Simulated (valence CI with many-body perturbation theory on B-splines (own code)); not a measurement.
# Basis-set convergence for Cn8+

Calculated by configuration interaction combined with many-body perturbation theory (CI+MBPT): four valence electrons over a frozen Dirac-Fock core [Rn] 5f14, radial functions for each j: 7 s, 7 p, 8 d, 6 f, 4 g, 1 h, with the one-electron correlation potential Σ1 (screened to all orders), the two-electron term Σ2, the three-electron term Σ3, Breit, model QED; selected single and double excitations, second order for the rest, scaled by the run's own slope (own B-spline code, finite nucleus).

No measured spectrum was set against this ion. As an estimate, terms of the open shell hold to 2 to 4 % of their energy, and close levels can change places; different configurations can be misplaced against each other by 1,000 to 8,000 cm⁻¹. Only levels of the ground parity were solved; by the run's estimate the other parity begins above the list, which can be wrong where configurations are misplaced. The start configuration was taken from a lighter ion of the sequence.

The reference run has the lowest level (6d3/2^4) J=0 and an ionisation energy of 120.366 eV. Its largest variational space holds 19998 state functions.

Levels are named by their leading jj configuration (3d3/2^4 stands for four electrons in 3d with j = 3/2), which in mixed levels can hold well under half, so a name can repeat and another be missing. Letters in brackets count levels of one name in rising energy.

Changed runs:
A. basis 6 s, 6 p, 5 d, 5 f, 1 g
B. basis 5 s, 5 p, 4 d, 4 f

Excitation energies of the reference run in cm⁻¹, and shifts in cm⁻¹:

```csv
Level,Reference,A,B
(6d3/2^3 6d5/2) J=1,28344,-196,-379
(6d3/2^3 6d5/2) J=2,40266,-127,+127
(6d3/2^3 6d5/2) J=4,41414,+40,+691
(6d3/2^3 6d5/2) J=3,44512,-41,+512
(6d3/2^2 6d5/2^2) J=0 [a],66221,-194,-323
(6d3/2^2 6d5/2^2) J=2 [a],67772,-109,+374
(6d3/2^2 6d5/2^2) J=4 [a],69396,-149,+228
(6d3/2^2 6d5/2^2) J=3 [a],70659,-147,+370
(6d3/2^2 6d5/2^2) J=5,75762,-16,+970
(6d3/2^2 6d5/2^2) J=1,76416,-110,+374
(6d3/2^2 6d5/2^2) J=6,79484,+72,+1352
(6d3/2^2 6d5/2^2) J=2 [b],82188,-26,+942
Ionisation energy (eV),120.366,-0.067,-0.130
```

Run times: 3 timed runs behind this took 66 s to 1.8 min of wall time each, on one thread of Arm Neoverse V2. The hosts were shared with other jobs.
